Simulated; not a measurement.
N3+, 4 electrons, occupied as 1s1.5 2s2 3d0.5 (fractional occupations, a model configuration).

Method: scalar-relativistic Kohn-Sham, r2SCAN, spin-polarised, spherical densities, finite nucleus; open shells are filled with parallel spins first; meta-GGA in the generalised Kohn-Sham scheme; Fermi nuclear charge, rms radius 2.5582 fm; computed with a radial shooting solver on a logarithmic mesh with Libxc functionals.

Energy parts (eV):
total: -1166.527
kinetic: 1165.639
electron-nucleus: -2516.890
Hartree: 297.469
exchange-correlation: -112.745

Orbitals (lengths in bohr, moments of r in powers of bohr; r(90%) holds 90 % of the orbital's charge):
orbital  occ.  eigenvalue (eV)  r(90%)
1s up       1        -500.7306   0.395
1s down   0.5        -485.2836   0.400
2s up       1         -77.7475    1.61
2s down     1         -76.8418    1.61
2p up       0         -66.2678    1.56
2p down     0         -65.1312    1.56
3s up       0         -25.1844    4.04
3d up     0.5         -19.3467    4.03
4f up       0          -9.3338    7.06

The highest occupied level is 3d up at -19.347 eV. The configuration is held as typed, so some empty levels lie below it. Spin moment in Bohr magnetons: 1. The electron density at the nucleus is 174.8 e/bohr^3 (large components only). The density falls to 0.001 e/bohr^3 at r = 3.26 bohr. Summed over all electrons, <r^2> = 6.679 bohr^2, which gives a Langevin (diamagnetic) susceptibility term of -5.29 x 10^-6 cm^3/mol. The spin density at the nucleus is 53.93 e/bohr^3 (1s 53.90, 2s 0.03).

The run behind this took 0.13 s of wall time on one thread (processor not recorded).
